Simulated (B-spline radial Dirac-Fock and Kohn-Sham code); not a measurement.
# How the binding energies of Lr³⁷⁺ add up

System: Lr³⁷⁺, [Kr] 4d10 4f14 5s2 5p4; nuclear rms radius 5.9465 fm (A = 266).

Level of theory: Dirac-Fock ΔSCF + Breit + QED; an atomic code on a B-spline grid. No correlation. Energies are counted from the vacuum level. Subshells whose hole state is unreliable or did not converge are left out.

All terms are in eV, carry their sign (relaxation lowers the binding energy) and add up to the binding energy; ⟨r⟩ is the mean radius of the orbital in the initial state.

```
subshell  −ε (Koopmans)  relaxation    Breit      QED  binding energy  ⟨r⟩ (bohr)
       K       155441.9      -97.69  -719.18  -385.79        154239.2       0.011
      L1        31582.3      -51.10   -95.64   -69.07         31366.5       0.047
      L2        30605.2      -57.82  -158.41    -9.84               ?       0.037
      L3        23766.3      -49.14   -76.02    -9.94         23631.2       0.049
      M1         9243.0      -23.15   -20.45   -16.14          9183.2       0.123
      M2         8793.9      -24.97   -33.82    -2.81          8732.3       0.115
      M3         7153.0      -20.60   -15.43    -2.84          7114.1       0.136
      M4         6466.1      -24.38   -14.59     0.98          6428.2       0.116
      M5         6160.2      -23.00    -9.90     0.27          6127.5       0.122
      N1         3400.8       -5.91    -5.60    -4.54          3384.7       0.263
      N2         3188.4       -6.18    -9.09    -0.69          3172.4       0.260
      N4         2392.3       -5.03    -3.25     0.30          2384.3       0.289
      N5         2309.7       -4.56    -2.03     0.11          2303.2       0.299
      N6         1879.8       -5.63    -0.96     0.32          1873.6       0.278
      N7         1856.3       -5.36    -0.39     0.23          1850.8       0.283
      O1         1606.3       -0.72    -1.90    -1.48          1602.2       0.502
    O2,3         1408.9       -0.59    -1.81    -0.23          1406.3       0.564
```

**Question.** Which binding energy belongs in the row of L2?

**Answer.** 30379.1 eV, the sum of the terms in that row (to rounding).

For the deepest level, K (1s), the Breit terms make up -0.466 % of the binding energy, QED -0.250 % and orbital relaxation -0.063 %.

Spin-orbit splittings: 2p 6747.9 eV, 3p 1618.2 eV, 3d 300.6 eV, 4d 81.08 eV, 4f 22.72 eV.

Going to the tabulated ground configuration of the next ion removes an electron from O2,3 (5p), computed at 1406.3 eV. NIST lists 1360 ± 70 eV as the ionisation energy of this species (theoretical), -46.30 eV from the computed value, within the stated uncertainty.
